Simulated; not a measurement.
C$_{5}$H$_{5}$In (SMILES [In+].c1cc[cH-]c1), singlet, at a GFN2-xTB geometry (such geometries of metal compounds can be far from the true shape) (all electrons, no relativity); HF/STO-3G run with an electronic-structure code.

The input:
Input:
```yaml
crystal:
  periodic: [false, false, false]
  atoms:
    - {symbol: In, position_ang: [0.67888364, 0.06652861, -0.69612071]}
    - {symbol: C, position_ang: [-0.46143151, -1.12339563, 1.33101063]}
    - {symbol: C, position_ang: [-1.46846475, -0.97907176, 0.36270627]}
    - {symbol: C, position_ang: [-1.74447993, 0.39106146, 0.22447001]}
    - {symbol: C, position_ang: [-0.90803345, 1.09352650, 1.10733967]}
    - {symbol: C, position_ang: [-0.11506591, 0.15754054, 1.79121939]}
    - {symbol: H, position_ang: [-0.10797184, -2.05865723, 1.74028790]}
    - {symbol: H, position_ang: [-2.02090592, -1.78450338, -0.09907782]}
    - {symbol: H, position_ang: [-2.54521715, 0.81816594, -0.36166782]}
    - {symbol: H, position_ang: [-0.95632523, 2.15255020, 1.31540836]}
    - {symbol: H, position_ang: [0.54997521, 0.37457570, 2.61448844]}
basis:
  gaussian:
    orbitals: STO-3G
hamiltonian:
  xc: hf
```

Q: Write the output that the program gives for this input, abridged.

A: 
```
Functional definition: HF
790 factors; integrals over basis functions are off by at most 7.2e-5 eV
mean field evaluation 1: about -159804.8870 eV, gradient 1.4e1 eV
mean field evaluation 2: about -159805.1513 eV, gradient 1.4e1 eV
mean field evaluation 4: about -159806.0040 eV, gradient 2.0e-1 eV
mean field evaluation 8: about -159806.0059 eV, gradient 3.5e-4 eV
mean field -159806.00587187 eV, -5872.7623953900 hartree, gradient 1.4e-5 eV, S^2 0.000000; 0 other end points of the search recorded, 0 dependent functions left out
reference -159806.00587187 eV, -5872.7623953900 hartree; 42, 42 occupied and 15, 15 virtual orbitals, 790 factors
Total energy: -159806.00587187 eV, -5872.7623953900 hartree
```
